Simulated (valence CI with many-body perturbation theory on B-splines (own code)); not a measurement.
# E1 line list for Bh⁷⁶⁺

Level of theory: relativistic CI+MBPT: three valence electrons over a frozen Dirac-Fock core [Ar] 3d10, radial functions for each j: 11 s, 11 p, 9 d, 7 f, 5 g, 2 h, 1 i, with the one-electron correlation potential Σ1 (screened to all orders), the two-electron term Σ2, the three-electron term Σ3, Breit, model QED; selected single and double excitations, second order for the rest (own B-spline code, finite nucleus).

The last digits are not significant, and no measured levels were compared; by estimate large intervals hold to a few tenths of a per cent, small ones and those within an open d or f shell to about a per cent.

Lines 1 to 50 of 281 in falling wavelength, among levels below 2306.3 eV, chosen from the strongest by gf and those to the six lowest levels. Wavelengths and rates use the calculated energies. Electric multipoles are in the length gauge, E1 and E2 with the static RPA response of the core. Weak lines are less certain than strong ones. Lines between different terms over intervals too small for the method are left out, as are lines whose strength nearly cancels. The highest levels of a list are the least certain.

Levels are named by their leading jj configuration (3d3/2^4 stands for four electrons in 3d with j = 3/2), which in mixed levels can hold well under half, so a name can repeat and another be missing. Letters in brackets count levels of one name in rising energy.

```
λ vac (Å)                          Upper                       Lower   A (s⁻¹)  S (a.u.) with core polarisation  S without
    74.05      (4p1/2 4p3/2 4d3/2) J=7/2  (4s 4p3/2 4d3/2) J=5/2 [b]  2.20e+10                         3.52e-02   3.70e-02
    72.49         (4s 4p1/2 4d3/2) J=5/2          (4s^2 4d3/2) J=3/2  3.88e+10                         4.38e-02   4.60e-02
    72.49     (4s 4p1/2 4p3/2) J=3/2 [a]          (4s^2 4p3/2) J=3/2  7.72e+09                         5.81e-03   6.10e-03
    69.96      (4p1/2 4p3/2 4d5/2) J=9/2  (4s 4p3/2 4d5/2) J=7/2 [b]  2.02e+10                         3.41e-02   3.59e-02
    68.35  (4p1/2 4p3/2 4d5/2) J=7/2 [b]  (4s 4p3/2 4d5/2) J=5/2 [b]  3.87e+10                         4.88e-02   5.13e-02
    68.09          (4p1/2^2 4d3/2) J=3/2  (4s 4p1/2 4d3/2) J=3/2 [b]  3.60e+10                         2.24e-02   2.36e-02
    68.06          (4p1/2 4p3/2^2) J=5/2          (4s 4p3/2^2) J=3/2  3.38e+10                         3.15e-02   3.31e-02
    67.56         (4s 4p1/2 4f5/2) J=7/2          (4s^2 4f5/2) J=5/2  5.88e+10                         7.16e-02   7.52e-02
    67.01         (4s 4p1/2 4d5/2) J=7/2          (4s^2 4d5/2) J=5/2  5.38e+10                         6.39e-02   6.71e-02
    66.57         (4s 4p1/2 4p3/2) J=5/2          (4s^2 4p3/2) J=3/2  4.79e+10                         4.19e-02   4.40e-02
    66.42         (4s 4p1/2 4f7/2) J=9/2          (4s^2 4f7/2) J=7/2  7.26e+10                         1.05e-01   1.10e-01
    66.36          (4p1/2^2 4d3/2) J=3/2      (4s 4p1/2 4d3/2) J=1/2  3.39e+10                         1.96e-02   2.06e-02
    65.45  (4p1/2 4p3/2 4d3/2) J=5/2 [a]  (4s 4p3/2 4d3/2) J=5/2 [a]  3.50e+10                         2.90e-02   3.05e-02
    65.43     (4s 4p1/2 4f5/2) J=5/2 [b]          (4s^2 4f5/2) J=5/2  4.87e+10                         4.04e-02   4.24e-02
    65.15      (4p1/2 4p3/2 4d5/2) J=9/2  (4s 4p3/2 4d5/2) J=7/2 [a]  2.35e+10                         3.21e-02   3.37e-02
    65.11  (4p1/2 4p3/2 4d3/2) J=5/2 [b]  (4s 4p3/2 4d3/2) J=5/2 [b]  2.44e+10                         1.99e-02   2.09e-02
    65.00     (4s 4p1/2 4f7/2) J=7/2 [b]          (4s^2 4f7/2) J=7/2  5.56e+10                         6.03e-02   6.33e-02
    65.00  (4p1/2 4p3/2 4d3/2) J=5/2 [a]  (4s 4p3/2 4d3/2) J=3/2 [a]  2.37e+10                         1.93e-02   2.02e-02
    64.78         (4s 4p1/2 4f5/2) J=3/2          (4s^2 4f5/2) J=5/2  6.69e+10                         3.59e-02   3.77e-02
    64.27  (4p1/2 4p3/2 4d5/2) J=3/2 [b]  (4s 4p3/2 4d5/2) J=3/2 [b]  4.30e+10                         2.25e-02   2.37e-02
    64.25         (4s 4p1/2 4d3/2) J=1/2          (4s^2 4d3/2) J=3/2  6.88e+10                         1.80e-02   1.89e-02
    64.18      (4p1/2 4p3/2 4d5/2) J=1/2  (4s 4p3/2 4d5/2) J=3/2 [b]  6.99e+10                         1.82e-02   1.92e-02
    64.09         (4s 4p1/2 4f7/2) J=5/2          (4s^2 4f7/2) J=7/2  6.84e+10                         5.33e-02   5.59e-02
    63.78      (4p1/2 4p3/2 4d3/2) J=7/2      (4s 4p3/2 4d3/2) J=7/2  4.46e+10                         4.57e-02   4.80e-02
    63.68     (4s 4p1/2 4d5/2) J=5/2 [b]          (4s^2 4d5/2) J=5/2  5.44e+10                         4.16e-02   4.36e-02
    63.63  (4p1/2 4p3/2 4d3/2) J=3/2 [a]  (4s 4p3/2 4d3/2) J=3/2 [a]  4.03e+10                         2.05e-02   2.15e-02
    63.59          (4p1/2^2 4p3/2) J=3/2  (4s 4p1/2 4p3/2) J=3/2 [b]  5.13e+10                         2.60e-02   2.73e-02
    63.36  (4p1/2 4p3/2 4d5/2) J=5/2 [a]  (4s 4p3/2 4d5/2) J=3/2 [a]  4.90e+10                         3.69e-02   3.87e-02
    63.26             (4s 4p1/2^2) J=1/2          (4s^2 4p1/2) J=1/2  1.12e+11                         2.79e-02   2.92e-02
    62.89         (4s 4p1/2 4d5/2) J=3/2          (4s^2 4d5/2) J=5/2  7.07e+10                         3.47e-02   3.65e-02
    62.87          (4p1/2^2 4d5/2) J=5/2      (4s 4p1/2 4d5/2) J=3/2  5.44e+10                         4.00e-02   4.20e-02
    62.70     (4s 4p1/2 4d3/2) J=3/2 [b]          (4s^2 4d3/2) J=3/2  4.84e+10                         2.35e-02   2.47e-02
    62.21  (4p1/2 4p3/2 4d5/2) J=3/2 [b]      (4s 4p3/2 4d5/2) J=1/2  5.20e+10                         2.47e-02   2.59e-02
    62.14          (4p1/2^2 4f5/2) J=5/2      (4s 4p1/2 4f5/2) J=3/2  6.79e+10                         4.82e-02   5.06e-02
    62.10          (4p1/2^2 4d5/2) J=5/2  (4s 4p1/2 4d5/2) J=5/2 [b]  6.83e+10                         4.84e-02   5.09e-02
    62.06  (4p1/2 4p3/2 4d5/2) J=5/2 [b]  (4s 4p3/2 4d5/2) J=7/2 [b]  3.78e+10                         2.67e-02   2.80e-02
    61.76          (4p1/2 4p3/2^2) J=1/2          (4s 4p3/2^2) J=1/2  1.09e+11                         2.53e-02   2.66e-02
    61.56          (4p1/2^2 4f5/2) J=5/2  (4s 4p1/2 4f5/2) J=5/2 [b]  8.05e+10                         5.56e-02   5.84e-02
    61.55          (4p1/2^2 4f7/2) J=7/2      (4s 4p1/2 4f7/2) J=5/2  9.63e+10                         8.86e-02   9.28e-02
    60.73          (4p1/2^2 4f7/2) J=7/2  (4s 4p1/2 4f7/2) J=7/2 [b]  9.43e+10                         8.34e-02   8.76e-02
    60.71  (4p1/2 4p3/2 4d5/2) J=3/2 [a]  (4s 4p3/2 4d5/2) J=5/2 [a]  9.87e+10                         4.36e-02   4.58e-02
    60.50     (4s 4p1/2 4p3/2) J=3/2 [b]          (4s^2 4p3/2) J=3/2  7.37e+10                         3.22e-02   3.38e-02
    60.08  (4p1/2 4p3/2 4d5/2) J=5/2 [a]  (4s 4p3/2 4d5/2) J=5/2 [a]  5.78e+10                         3.71e-02   3.90e-02
    59.79          (4p1/2^2 4f5/2) J=5/2      (4s 4p1/2 4f5/2) J=7/2  1.40e+11                         8.85e-02   9.29e-02
    59.62         (4s 4p1/2 4p3/2) J=1/2          (4s^2 4p3/2) J=3/2  8.06e+10                         1.69e-02   1.77e-02
    59.54          (4p1/2^2 4f7/2) J=7/2      (4s 4p1/2 4f7/2) J=9/2  1.37e+11                         1.14e-01   1.20e-01
    59.38          (4p1/2^2 4d3/2) J=3/2      (4s 4p1/2 4d3/2) J=5/2  1.55e+11                         6.41e-02   6.73e-02
    59.23          (4p1/2^2 4d5/2) J=5/2      (4s 4p1/2 4d5/2) J=7/2  1.40e+11                         8.64e-02   9.06e-02
    58.75          (4p1/2 4p3/2^2) J=3/2          (4s 4p3/2^2) J=5/2  1.06e+11                         4.23e-02   4.45e-02
    58.48  (4p1/2 4p3/2 4d5/2) J=7/2 [a]      (4s 4p3/2 4d5/2) J=9/2  1.13e+11                         8.92e-02   9.36e-02
```

Cost: the run behind this took 97 s (wall time) on one thread of Arm Neoverse V2. The host was shared with other jobs.
